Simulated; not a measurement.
Reactions of `NCB(O)Cl`.

Gas-phase electronic energies from the program, PBE0-D4/def2-TZVP geometries. CCSD(T)/CBS is the MP2 limit (def2-TZVPP, def2-QZVPP) plus CCSD(T) − MP2 in def2-TZVPP, frozen cores. This one scheme is used for every species. Double bonds are as drawn, so ΔE can hold a change between cis and trans. One conformer a species, not always the lowest.

(1) Order these by ΔE at CCSD(T)/CBS, lowest first. (An estimate is asked.)
A. `NCB(O)Cl` + `C/C=C/Cl` → `CB(O)CN` + `Cl/C=C/Cl`
B. `NCB(O)Cl` + `C=COCCC` → `C=COB(O)Cl` + `CCCCN`
C. `NCB(O)Cl` + `BS` → `BSB(O)Cl` + CH₃NH₂
D. `NCB(O)Cl` + `O=C/C=C\O` → `O[B-]1(Cl)OC=CC=[O+]1` + CH₃NH₂

Largest T1 diagnostic: 0.018, for `O=C/C=C\O`.

## Answers

(1) B (-150.7 kJ/mol), D (-123.0 kJ/mol), C (-41.1 kJ/mol), A (+120.2 kJ/mol).

Wall-clock times of runs on species here: PBE0-D4/def2-TZVP vibrational analysis (8 runs), 8 s to 2.8 min each. They ran on 2 to 8 threads of various AMD EPYC, Arm Neoverse and Intel Xeon processors (where recorded). Some shared hosts; development build.
